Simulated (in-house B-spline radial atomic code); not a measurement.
Atomic self-consistent-field run: Zn6+. Method: scalar-relativistic (X2C) TPSSh, spin-polarised, spherical fractional occupations, Fermi nucleus of rms radius 3.9283 fm. Calculated with a radial B-spline atomic code at the basis-set limit.

Command:
```bash
python run_scf.py task.json out
```
Settings (nuclear radius in fm, mass in u):
```
Z                30
configuration    [Ar] 3d6
hamiltonian      x2c
method           tpssh
spin_polarised   True
nucleus          fermi
rms_radius       3.9283
atomic_mass      63.92914
speed_of_light   137.035999084
```

Output (hartree, bohr):
```
 radial grid: 65 intervals, B-splines of order 8, outer radius 10.2985 bohr

 iter        energy (Eh)    residual
    1       -1784.140942    4.69e-02
    2       -1784.143512    1.47e-03
    3       -1784.143528    4.70e-04
    4       -1784.143528    2.03e-04
    5       -1784.143528    2.36e-05
    6       -1784.143528    9.65e-06
    7       -1784.143528    1.39e-06
    8       -1784.143528    7.24e-08

 total energy                     -1784.14353
 kinetic                            1817.5120
 electron-nucleus                  -4194.1669
 Hartree                             660.8474
 exact exchange                       -6.6733
 exchange-correlation                -61.6627

 orbital      occ     eigenvalue          <r>       <r^2>       <1/r>       r_max
 1s up      1.000      -355.7017    0.0499228  0.00336534     30.7694      0.0325
 1s down    1.000      -355.7016    0.0499224  0.00336528     30.7696      0.0325
 2s up      1.000       -47.7180     0.225721   0.0601754     6.67647       0.189
 2s down    1.000       -47.5943     0.225322    0.059948     6.68919      0.1889
 2p up      3.000       -41.9198     0.198283     0.04822     6.46457       0.152
 2p down    3.000       -41.8156     0.197833   0.0479767     6.47591      0.1518
 3s up      1.000        -9.4054     0.656002    0.493642     2.18223      0.5792
 3s down    1.000        -9.1478     0.659327    0.498851     2.16709        0.58
 3p up      3.000        -7.6377     0.672767    0.527612     2.04059      0.5795
 3p down    3.000        -7.3711     0.677987    0.536286     2.02228      0.5808
 3d up      5.000        -4.7751     0.696752    0.589779     1.79349      0.5284
 3d down    1.000        -4.4369     0.713933    0.622719     1.76153      0.5338
```

Time taken, with all properties: 0.72 s on 1 thread of Intel(R) Xeon(R) 6975P-C (shared host).

Caution: exact exchange at fractional occupations of open shells leaves self-interaction of up to several eV.

One-electron X2C: radii and densities carry no picture-change correction, so inner-shell <1/r> comes out high (for 1s by about 2 % at Z = 33, 5 % at 54, 10 % at 75, 30 % at 118) and <r> low.
